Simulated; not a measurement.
Reactions of `[NH2][Zr]([NH2])([NH2])[Cl]`.

Gas-phase electronic energies from the program, PBE0-D4/def2-TZVP geometries. CBS: MP2 limit from def2 TZ/QZ plus the TZ coupled-cluster correction, frozen cores. This one scheme is used for every species. def2 core potentials past Kr. For I, Zr outer-core shells are correlated without core-valence functions, which leaves a few kJ/mol of doubt a bond. Each species was taken in one conformer, which may not be the lowest.

Question: Order these by ΔE at CCSD(T)/CBS, lowest first. (Best estimate.)
A. `[NH2][Zr]([NH2])([NH2])[Cl]` + `CBC(C)C` → `[CH3][Zr]([NH2])([NH2])[NH2]` + `CC(C)BCl`
B. `[NH2][Zr]([NH2])([NH2])[Cl]` + H₂O → `[NH2][Zr]([NH2])([NH2])[OH]` + HCl
C. `[NH2][Zr]([NH2])([NH2])[Cl]` + CH₄ → `[CH3][Zr]([NH2])([NH2])[Cl]` + NH₃
D. `[NH2][Zr]([NH2])([NH2])[Cl]` + CH₄ → `[CH3][Zr]([NH2])([NH2])[NH2]` + HCl
E. `[NH2][Zr]([NH2])([NH2])[Cl]` + HCl → `[NH2][Zr]([NH2])([Cl])[Cl]` + NH₃
F. `[NH2][Zr]([NH2])([NH2])[Cl]` + HI → `[NH2][Zr]([NH2])([NH2])[I]` + HCl

Answer: E (-103.8 kJ/mol), F (+1.2 kJ/mol), B (+52.4 kJ/mol), C (+115.8 kJ/mol), A (+127.4 kJ/mol), D (+231.8 kJ/mol).

Largest T1 diagnostic: 0.016, for `[NH2][Zr]([NH2])([NH2])[OH]`.

Wall times of runs on species here: PBE0-D4/def2-TZVP vibrational analysis (13 runs), 0.8 s to 6.9 min each. They ran on 2 to 4 threads of various AMD EPYC, Arm Neoverse and Intel Xeon processors (where recorded), plus one NVIDIA H100 GPU for 3 of the runs. Some shared hosts and GPUs; development build.
